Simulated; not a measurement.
Ta3+, 70 electrons, occupied as [Xe] 4f14 5d2. All-electron calculation, Dirac Kohn-Sham, PBE, spin-unpolarised, spherical densities, finite nucleus; open shells are shared between the two j in proportion to 2j + 1; Fermi nuclear charge, rms radius 5.3507 fm. Program: a radial shooting solver on a logarithmic mesh with Libxc functionals.

Normalised radial functions P(r) = r R(r) (large component), r in bohr:

r	5p1/2	5d5/2
0.001641	0.0099	0.0000
0.002189	0.0138	0.0000
0.00292	0.0195	0.0001
0.003895	0.0280	0.0001
0.005195	0.0403	0.0003
0.006984	0.0588	0.0008
0.009315	0.0843	0.0017
0.01242	0.1189	0.0036
0.01657	0.1622	0.0077
0.0221	0.2099	0.0158
0.02948	0.2493	0.0312
0.03963	0.2555	0.0591
0.05286	0.1945	0.1020
0.0705	0.0434	0.1587
0.09403	-0.1739	0.2137
0.1254	-0.3490	0.2301
0.1686	-0.3104	0.1555
0.2249	0.0161	-0.0254
0.2999	0.4283	-0.2455
0.4001	0.5228	-0.3534
0.5336	0.0936	-0.2250
0.7174	-0.6011	0.1237
0.9568	-1.0248	0.5077
1.276	-0.9710	0.7578
1.702	-0.6090	0.7827
2.27	-0.2539	0.6112
3.052	-0.0630	0.3502
4.071	-0.0088	0.1401
5.43	-0.0005	0.0338

5p1/2: eigenvalue -73.521 eV, 3 radial nodes at r = 0.0750, 0.222, 0.556 bohr, <r> = 1.21 bohr, 90 % of the charge inside 1.76 bohr. 5d5/2: eigenvalue -28.778 eV, 2 radial nodes at r = 0.217, 0.654 bohr, <r> = 1.86 bohr, 90 % of the charge inside 2.84 bohr.

Cost: the run behind this took 0.23 s of wall time on one thread (processor not recorded).
